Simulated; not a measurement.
Program: an electronic-structure code. Geometries: PBE0-D4/def2-TZVP. ΔE: electronic, gas phase. CCSD(T)/CBS is the MP2 limit (def2-TZVPP, def2-QZVPP) plus CCSD(T) − MP2 in def2-TZVPP, frozen cores. This one scheme is used for every species. DFT in def2-TZVPP. For Br outer-core shells are correlated without core-valence functions, which leaves a few kJ/mol of doubt a bond. Scalar relativity is left out up to krypton. One conformer a species, not always the lowest.

`BBBr` + CH₃OH → `COBBr` + BH₃  (cleavage of the B–B bond)

`BBBr`:

Cartesian coordinates in Å:
```
B 0.690 -0.546 0.062
B -0.439 0.608 -0.258
Br -2.018 0.411 0.814
H 0.690 -1.597 -0.513
H 1.512 -0.396 0.920
H -0.435 1.520 -1.025
```

CH₃OH:

```xyz
6

C    -0.070    0.345   -0.051
O    -0.347   -1.032    0.052
H    -1.011    0.845   -0.282
H     0.641    0.570   -0.857
H     0.318    0.765    0.885
H     0.470   -1.493    0.252
```

`COBBr`:

Z-matrix (Å, degrees):
```
C
O 1 1.418
H 1 1.091 2 108.6
H 1 1.093 2 111.4 3 120.8
H 1 1.091 2 108.5 3 -118.4
B 2 1.331 1 121.9 3 -120.3
Br 6 1.919 2 118.2 1 180.0
H 6 1.195 2 123.2 1 -0.0
```

BH₃:

Cartesian coordinates in Å:
```
B 0.000 0.000 0.000
H -0.156 1.031 0.581
H 0.970 -0.163 -0.676
H -0.814 -0.868 0.095
```

```json
{"level": "B97M-V", "ΔE (kJ/mol)": "-140.6"}
{"level": "PBE0-D4", "ΔE (kJ/mol)": "-138.0"}
{"level": "ωB97M-V", "ΔE (kJ/mol)": "-150.8"}
{"level": "PBE0", "ΔE (kJ/mol)": "-137.0"}
{"level": "r2SCANh", "ΔE (kJ/mol)": "-143.3"}
{"level": "HF/def2-SVP", "ΔE (kJ/mol)": "-167.4"}
{"level": "HF/def2-TZVPP", "ΔE (kJ/mol)": "-158.0"}
{"level": "CCSD/def2-TZVPP", "ΔE (kJ/mol)": "-150.0"}
```

What does CCSD(T)/CBS give? (An estimate is asked.)

The program gave: -146.8 kJ/mol. The listed levels differ from it by 6.2, 8.8, -4.0, 9.8, 3.5, -20.6, -11.2, -3.2 kJ/mol.

Largest T1 diagnostic among the species: 0.011.

From BLYP to BHLYP (50 % exact exchange), in def2-TZVPP and without D4, ΔE moves by −9.2 kJ/mol. Leaving LDA and LC-ωPBE aside and taking each functional with its dispersion term where it has one, the values, not all of them listed here, spread over 20.5 kJ/mol, from CAM-B3LYP-D4 to revPBE-D4. LDA lies −7.8 kJ/mol from PBE without D4. At CCSD(T), def2-SVP lies −22.2 kJ/mol from the extrapolated value and def2-TZVPP −3.8 kJ/mol.

CCSD(T)/CBS has its own doubt, a few kJ/mol and more with outer-core shells, so smaller differences from it don't rank the levels.

Wall times of runs on species here (4 to 8 atoms): revPBE-D4/def2-TZVPP single point (4 runs), 0.5 to 1.4 s each; PBE-D4/def2-TZVPP single point (4 runs), 0.65 to 1.8 s each; B3LYP-D4/def2-TZVPP single point (4 runs), 0.55 to 2.7 s each; wB97M-V/def2-TZVPP single point (4 runs), 1.5 to 8 s each; MP2/def2-QZVPP single point (2 runs), 9 to 11 s each; CCSD(T)/def2-QZVPP single point (2 runs), 4.6 to 87 s each. They ran on 2 threads of Arm Neoverse V1 (where recorded). Some hosts were shared with other jobs. The program was a development build.
